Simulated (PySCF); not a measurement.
Predicted microwave data (PBE0-D3(BJ)/def2-SVP geometry optimisation, gas phase in PySCF) for one isomer of C8H8OS:

- Rotational constants: A = 3579, B = 564.8, C = 489.4 MHz
- Dipole components: |μa| = 3.38 D, |μb| = 0.29 D, |μc| = 0.04 D
- Inertial defect: -3.31 u·Å²
- κ: -0.95

Question: Which candidate fits, each taken in the one conformer that was computed?
A. `[CH3:1][S:2][c:3]1[cH:4][cH:5][c:6]([CH:7]=[O:8])[cH:9][cH:10]1` with C1–S2–C3–C4 2°, C5–C6–C7–O8 0° (4-(methylthio)benzaldehyde)
B. `[CH3:1][C:2](=[S:3])[c:4]1[cH:5][cH:6][c:7]([OH:8])[cH:9][cH:10]1` with C1–C2–C4–C5 0°, C6–C7–O8–H 180°
C. `[CH2:1]=[CH:2][S@@:3](=[O:4])[c:5]1[cH:6][cH:7][cH:8][cH:9][cH:10]1` with C1–C2–S3–O4 9°, C2–S3–C5–C6 -100°
D. `[O:1]=[S@@:2]1[CH2:3][CH2:4][c:5]2[cH:6][cH:7][cH:8][cH:9][c:10]21` with O1–S2–C3–C4 -73°, S2–C3–C4–C5 -37°, C3–C4–C5–C6 -159°, O1–S2–C10–C9 -89°

Answer: A. It is CSc1ccc(C=O)cc1, a near-prolate asymmetric top. The candidates at the same level (rigid rotor, commonest isotopes):

| SMILES | A (MHz) | B (MHz) | C (MHz) | μa (D) | μb (D) | μc (D) | Δ (u·Å²) | point group | rotor |
| --- | --- | --- | --- | --- | --- | --- | --- | --- | --- |
| O=[S@@]1CCc2ccccc21 | 2313 | 1002 | 775.8 | 2.52 | 2.27 | 2.38 | -71.35 | C1 | asymmetric top |
| C=C[S@@](=O)c1ccccc1 | 2467 | 754.2 | 708.1 | 2.02 | 2.65 | 1.42 | -161.27 | C1 | near-prolate asymmetric top |
| CSc1ccc(C=O)cc1 | 3579 | 564.8 | 489.4 | 3.38 | 0.29 | 0.04 | -3.31 | – | near-prolate asymmetric top |
| CC(=S)c1ccc(O)cc1 | 2949 | 634.2 | 523.7 | 3.10 | 0.53 | 0.00 | -3.17 | Cs | near-prolate asymmetric top |

`O=[S@@]1CCc2ccccc21` has B 77 % too high; `CC(=S)c1ccc(O)cc1` has A 18 % too low; `C=C[S@@](=O)c1ccccc1` has C 45 % too high. No structure here is proved a minimum.

Run times: 4 timed runs behind this (PBE0-D3(BJ)/def2-SVP geometry optimisation; inputs of 18 atoms) took 1.7 to 2.7 min of wall time each, on one thread of AMD EPYC 7R43 or Intel Xeon Platinum 8488C (where recorded). Some hosts were shared, so the times are rough.
